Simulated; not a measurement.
Input (B3LYP-D3(BJ)/def2-TZVP):

Input:
```yaml
crystal:
  periodic: [false, false, false]
  atoms:
    - {symbol: C, position_ang: [-2.03547556, 0.94955622, 0.71038592]}
    - {symbol: C, position_ang: [-0.90105500, -0.06931218, 0.59700011]}
    - {symbol: C, position_ang: [-1.40801579, -1.36764907, -0.03507420]}
    - {symbol: C, position_ang: [0.27823015, 0.53577642, -0.17267887]}
    - {symbol: C, position_ang: [1.51620223, -0.33898805, -0.21774298]}
    - {symbol: O, position_ang: [2.56000232, 0.41141247, -0.83792778]}
    - {symbol: H, position_ang: [-2.41792305, 1.21308519, -0.27958611]}
    - {symbol: H, position_ang: [-1.69666404, 1.86910913, 1.19169335]}
    - {symbol: H, position_ang: [-2.86817573, 0.55016869, 1.29295441]}
    - {symbol: H, position_ang: [-0.55537761, -0.30021669, 1.61213747]}
    - {symbol: H, position_ang: [-2.27217484, -1.75345977, 0.50955945]}
    - {symbol: H, position_ang: [-1.71679935, -1.19598663, -1.07023674]}
    - {symbol: H, position_ang: [-0.64668718, -2.14879443, -0.03953189]}
    - {symbol: H, position_ang: [-0.03040691, 0.76416450, -1.19804411]}
    - {symbol: H, position_ang: [0.56082980, 1.48654128, 0.28768705]}
    - {symbol: H, position_ang: [1.80252784, -0.62818616, 0.80260964]}
    - {symbol: H, position_ang: [1.32152264, -1.25712694, -0.78288409]}
    - {symbol: H, position_ang: [3.33999389, -0.14689819, -0.91427607]}
basis:
  gaussian:
    orbitals: def2-TZVP
hamiltonian:
  xc: b3lyp
  dispersion: d3bj
phonons: {temperatures: {t_min: 298.15, t_max: 298.15, t_step: 100}}
```

Output:

```
WARN dft: RAYON_NUM_THREADS=12 ignored (pool sized by the plan → 12); use --threads N
Functional definition: B3LYP
integrals: 0.20 GiB planned
1579 factors; their error is unknown
0.35 GiB of the device are held for the grids
1.50 GiB of device memory are held for the factors and their scratch space
mean field: 1.53 GiB planned
mean field evaluation 1: about -7414.7134 eV, gradient 8.6e1 eV
mean field evaluation 2: about -7399.6220 eV, gradient 1.2e2 eV
mean field evaluation 4: about -7431.1833 eV, gradient 6.7e0 eV
mean field evaluation 8: about -7431.2261 eV, gradient 7.1e-1 eV
mean field evaluation 16: about -7431.2269 eV, gradient 1.2e-4 eV
mean field -7431.22686761 eV, -273.0925503182 hartree, gradient 1.9e-5 eV, S^2 0.000000; 0 other end points of the search recorded, 0 dependent functions left out
the calculation of the forces begins
reference -7431.22718905 eV, -273.0925621308 hartree; 25, 25 occupied and 233, 233 virtual orbitals, 1579 factors
these checks for a lower state are left out or cut short: stability, starts, cluster_reference, orbital_swaps, neighbouring_geometries, increment
integrals: 0.20 GiB planned
1579 factors; their error is unknown
0.35 GiB of the device are held for the grids
1.50 GiB of device memory are held for the factors and their scratch space
mean field: 1.53 GiB planned
mean field -7431.22666221 eV, -273.0925427699 hartree, gradient 3.1e-6 eV, S^2 0.000000; 0 other end points of the search recorded, 0 dependent functions left out
the calculation of the forces begins
reference -7431.22698367 eV, -273.0925545833 hartree; 25, 25 occupied and 233, 233 virtual orbitals, 1579 factors
these checks for a lower state are left out or cut short: stability, starts, cluster_reference, orbital_swaps, neighbouring_geometries, increment
integrals: 0.20 GiB planned
1579 factors; their error is unknown
0.35 GiB of the device are held for the grids
1.50 GiB of device memory are held for the factors and their scratch space
mean field: 1.53 GiB planned
mean field evaluation 32: about -7431.2268 eV, gradient 3.1e-6 eV
mean field -7431.22676283 eV, -273.0925464675 hartree, gradient 3.1e-6 eV, S^2 0.000000; 0 other end points of the search recorded, 0 dependent functions left out
the calculation of the forces begins
reference -7431.22708424 eV, -273.0925582793 hartree; 25, 25 occupied and 233, 233 virtual orbitals, 1579 factors
these checks for a lower state are left out or cut short: stability, starts, cluster_reference, orbital_swaps, neighbouring_geometries, increment
integrals: 0.20 GiB planned
1579 factors; their error is unknown
0.35 GiB of the device are held for the grids
1.50 GiB of device memory are held for the factors and their scratch space
mean field: 1.53 GiB planned
mean field -7431.22674763 eV, -273.0925459091 hartree, gradient 3.1e-6 eV, S^2 0.000000; 0 other end points of the search recorded, 0 dependent functions left out
the calculation of the forces begins
reference -7431.22706903 eV, -273.0925577202 hartree; 25, 25 occupied and 233, 233 virtual orbitals, 1579 factors
these checks for a lower state are left out or cut short: stability, starts, cluster_reference, orbital_swaps, neighbouring_geometries, increment
integrals: 0.20 GiB planned
1579 factors; their error is unknown
0.35 GiB of the device are held for the grids
1.50 GiB of device memory are held for the factors and their scratch space
mean field: 1.53 GiB planned
[...]
these checks for a lower state are left out or cut short: stability, starts, cluster_reference, orbital_swaps, neighbouring_geometries, increment
integrals: 0.20 GiB planned
1579 factors; their error is unknown
0.35 GiB of the device are held for the grids
1.50 GiB of device memory are held for the factors and their scratch space
mean field: 1.53 GiB planned
mean field -7431.22677684 eV, -273.0925469823 hartree, gradient 3.1e-6 eV, S^2 0.000000; 0 other end points of the search recorded, 0 dependent functions left out
the calculation of the forces begins
reference -7431.22709822 eV, -273.0925587931 hartree; 25, 25 occupied and 233, 233 virtual orbitals, 1579 factors
these checks for a lower state are left out or cut short: stability, starts, cluster_reference, orbital_swaps, neighbouring_geometries, increment
integrals: 0.20 GiB planned
1579 factors; their error is unknown
0.35 GiB of the device are held for the grids
1.50 GiB of device memory are held for the factors and their scratch space
mean field: 1.53 GiB planned
mean field -7431.22681329 eV, -273.0925483219 hartree, gradient 3.1e-6 eV, S^2 0.000000; 0 other end points of the search recorded, 0 dependent functions left out
the calculation of the forces begins
reference -7431.22713477 eV, -273.0925601363 hartree; 25, 25 occupied and 233, 233 virtual orbitals, 1579 factors
these checks for a lower state are left out or cut short: stability, starts, cluster_reference, orbital_swaps, neighbouring_geometries, increment
integrals: 0.20 GiB planned
1579 factors; their error is unknown
0.35 GiB of the device are held for the grids
1.50 GiB of device memory are held for the factors and their scratch space
mean field: 1.53 GiB planned
mean field -7431.22681207 eV, -273.0925482769 hartree, gradient 3.1e-6 eV, S^2 0.000000; 0 other end points of the search recorded, 0 dependent functions left out
the calculation of the forces begins
reference -7431.22713349 eV, -273.0925600892 hartree; 25, 25 occupied and 233, 233 virtual orbitals, 1579 factors
these checks for a lower state are left out or cut short: stability, starts, cluster_reference, orbital_swaps, neighbouring_geometries, increment
integrals: 0.20 GiB planned
1579 factors; their error is unknown
0.35 GiB of the device are held for the grids
1.50 GiB of device memory are held for the factors and their scratch space
mean field: 1.52 GiB planned
mean field -7431.22684368 eV, -273.0925494386 hartree, gradient 3.1e-6 eV, S^2 0.000000; 0 other end points of the search recorded, 0 dependent functions left out
the calculation of the forces begins
reference -7431.22716512 eV, -273.0925612515 hartree; 25, 25 occupied and 233, 233 virtual orbitals, 1579 factors
these checks for a lower state are left out or cut short: stability, starts, cluster_reference, orbital_swaps, neighbouring_geometries, increment
integrals: 0.20 GiB planned
1579 factors; their error is unknown
0.35 GiB of the device are held for the grids
1.50 GiB of device memory are held for the factors and their scratch space
mean field: 1.53 GiB planned
mean field evaluation 736: about -7431.2268 eV, gradient 5.5e-4 eV
mean field -7431.22678446 eV, -273.0925472626 hartree, gradient 3.1e-6 eV, S^2 0.000000; 0 other end points of the search recorded, 0 dependent functions left out
the calculation of the forces begins
reference -7431.22710592 eV, -273.0925590759 hartree; 25, 25 occupied and 233, 233 virtual orbitals, 1579 factors
these checks for a lower state are left out or cut short: stability, starts, cluster_reference, orbital_swaps, neighbouring_geometries, increment
integrals: 0.20 GiB planned
1579 factors; their error is unknown
0.35 GiB of the device are held for the grids
1.50 GiB of device memory are held for the factors and their scratch space
mean field: 1.53 GiB planned
mean field -7431.22673016 eV, -273.0925452670 hartree, gradient 3.1e-6 eV, S^2 0.000000; 0 other end points of the search recorded, 0 dependent functions left out
the calculation of the forces begins
reference -7431.22705158 eV, -273.0925570788 hartree; 25, 25 occupied and 233, 233 virtual orbitals, 1579 factors
these checks for a lower state are left out or cut short: stability, starts, cluster_reference, orbital_swaps, neighbouring_geometries, increment
integrals: 0.20 GiB planned
1579 factors; their error is unknown
0.35 GiB of the device are held for the grids
1.50 GiB of device memory are held for the factors and their scratch space
mean field: 1.53 GiB planned
mean field -7431.22680414 eV, -273.0925479858 hartree, gradient 3.1e-6 eV, S^2 0.000000; 0 other end points of the search recorded, 0 dependent functions left out
the calculation of the forces begins
reference -7431.22712559 eV, -273.0925597986 hartree; 25, 25 occupied and 233, 233 virtual orbitals, 1579 factors
these checks for a lower state are left out or cut short: stability, starts, cluster_reference, orbital_swaps, neighbouring_geometries, increment
integrals: 0.20 GiB planned
1579 factors; their error is unknown
0.35 GiB of the device are held for the grids
1.50 GiB of device memory are held for the factors and their scratch space
mean field: 1.53 GiB planned
mean field -7431.22681061 eV, -273.0925482236 hartree, gradient 3.1e-6 eV, S^2 0.000000; 0 other end points of the search recorded, 0 dependent functions left out
the calculation of the forces begins
reference -7431.22713204 eV, -273.0925600358 hartree; 25, 25 occupied and 233, 233 virtual orbitals, 1579 factors
these checks for a lower state are left out or cut short: stability, starts, cluster_reference, orbital_swaps, neighbouring_geometries, increment
integrals: 0.20 GiB planned
1579 factors; their error is unknown
0.35 GiB of the device are held for the grids
1.50 GiB of device memory are held for the factors and their scratch space
mean field: 1.53 GiB planned
mean field -7431.22685547 eV, -273.0925498720 hartree, gradient 3.1e-6 eV, S^2 0.000000; 0 other end points of the search recorded, 0 dependent functions left out
the calculation of the forces begins
reference -7431.22717689 eV, -273.0925616842 hartree; 25, 25 occupied and 233, 233 virtual orbitals, 1579 factors
these checks for a lower state are left out or cut short: stability, starts, cluster_reference, orbital_swaps, neighbouring_geometries, increment
integrals: 0.20 GiB planned
1579 factors; their error is unknown
0.35 GiB of the device are held for the grids
1.50 GiB of device memory are held for the factors and their scratch space
mean field: 1.53 GiB planned
mean field evaluation 768: about -7431.2624 eV, gradient 7.1e-1 eV
mean field -7431.22687037 eV, -273.0925504197 hartree, gradient 3.1e-6 eV, S^2 0.000000; 0 other end points of the search recorded, 0 dependent functions left out
the calculation of the forces begins
reference -7431.22719182 eV, -273.0925622327 hartree; 25, 25 occupied and 233, 233 virtual orbitals, 1579 factors
Total energy: -7431.84371760 eV, -273.1152191374 hartree
Atom 0 at    -2.035476     0.949556     0.710386 Å, force     0.000074    -0.000206     0.000230 eV/Å
Atom 1 at    -0.901055    -0.069312     0.597000 Å, force    -0.000036     0.000359    -0.000921 eV/Å
Atom 2 at    -1.408016    -1.367649    -0.035074 Å, force     0.000163     0.000052     0.000210 eV/Å
Atom 3 at     0.278230     0.535776    -0.172679 Å, force     0.001047     0.000018    -0.000542 eV/Å
Atom 4 at     1.516202    -0.338988    -0.217743 Å, force    -0.000572    -0.001138     0.000829 eV/Å
Atom 5 at     2.560002     0.411412    -0.837928 Å, force    -0.000527     0.000849     0.000137 eV/Å
Atom 6 at    -2.417923     1.213085    -0.279586 Å, force     0.000099    -0.000093     0.000051 eV/Å
Atom 7 at    -1.696664     1.869109     1.191693 Å, force    -0.000038     0.000004    -0.000031 eV/Å
Atom 8 at    -2.868176     0.550169     1.292954 Å, force    -0.000162     0.000094     0.000057 eV/Å
Atom 9 at    -0.555378    -0.300217     1.612137 Å, force     0.000001     0.000061    -0.000217 eV/Å
Atom 10 at    -2.272175    -1.753460     0.509559 Å, force     0.000039     0.000015     0.000105 eV/Å
Atom 11 at    -1.716799    -1.195987    -1.070237 Å, force    -0.000027     0.000083     0.000146 eV/Å
Atom 12 at    -0.646687    -2.148794    -0.039532 Å, force     0.000153    -0.000036    -0.000027 eV/Å
Atom 13 at    -0.030407     0.764165    -1.198044 Å, force    -0.000562     0.000185     0.000153 eV/Å
Atom 14 at     0.560830     1.486541     0.287687 Å, force    -0.000142     0.000118     0.000077 eV/Å
Atom 15 at     1.802528    -0.628186     0.802610 Å, force     0.000375     0.000030    -0.000187 eV/Å
Atom 16 at     1.321523    -1.257127    -0.782884 Å, force     0.000413     0.000199    -0.000320 eV/Å
Atom 17 at     3.339994    -0.146898    -0.914276 Å, force    -0.000296    -0.000593     0.000251 eV/Å
Dipole moment:     0.024704    -0.303620     0.113615 e Å
Vibrations: 79.29 110.93 189.08 228.03 252.16 258.38 329.99 386.54 443.24 473.07 798.96 835.39 933.11 948.75 968.94 997.81 1029.19 1053.17 1138.02 1187.33 1196.53 1243.28 1252.73 1322.79 1322.85 1370.65 1380.59 1403.69 1423.41 1453.89 1485.46 1491.74 1498.59 1505.43 1511.67 1528.33 2972.11 2990.88 3011.03 3020.31 3021.98 3028.14 3063.18 3078.77 3085.47 3090.96 3096.26 3812.53 cm⁻¹, zero-point energy 4.482317 eV
```
